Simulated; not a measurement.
Values are calculated unless marked as measured or tabulated.
The americium ion Am41+, configuration [Kr] 4d10 4f8. Level of theory: Dirac Kohn-Sham, BLYP, spin-unpolarised, spherical densities, finite nucleus; open shells fill j = l - 1/2 first; Fermi nuclear charge, rms radius 5.9048 fm (a radial shooting solver on a logarithmic mesh with Libxc functionals).

Normalised radial functions P(r) = r R(r) (large component), r in bohr:

r,4p1/2,4p3/2,4d3/2
0.0005973,0.0416,0.0029,0.0001
0.0008561,0.0571,0.0055,0.0002
0.001227,0.0788,0.0107,0.0003
0.001759,0.1100,0.0204,0.0007
0.002541,0.1567,0.0392,0.0016
0.003642,0.2240,0.0730,0.0036
0.005221,0.3218,0.1326,0.0082
0.007483,0.4584,0.2326,0.0190
0.01073,0.6336,0.3877,0.0440
0.01537,0.8196,0.5975,0.0999
0.02204,0.9306,0.8144,0.2169
0.03184,0.7942,0.8964,0.4433
0.04563,0.2325,0.6024,0.7895
0.06541,-0.6877,-0.1961,1.1578
0.09375,-1.3132,-1.1005,1.2055
0.1344,-0.6696,-1.0592,0.4684
0.1926,1.1184,0.4509,-0.9743
0.2761,2.1714,1.9537,-1.9877
0.3989,1.4179,1.6810,-1.5769
0.5717,0.3690,0.5588,-0.5588
0.8195,0.0305,0.0612,-0.0722

4p1/2: eigenvalue -2873.1 eV, 2 radial nodes at r = 0.0504, 0.156 bohr, <r> = 0.291 bohr, 90 % of the charge inside 0.420 bohr. 4p3/2: eigenvalue -2568.7 eV, 2 radial nodes at r = 0.0608, 0.177 bohr, <r> = 0.323 bohr, 90 % of the charge inside 0.464 bohr. 4d3/2: eigenvalue -2305.2 eV, 1 radial node at r = 0.153 bohr, <r> = 0.314 bohr, 90 % of the charge inside 0.461 bohr.

The run behind this took 0.13 s of wall time on one thread (processor not recorded).
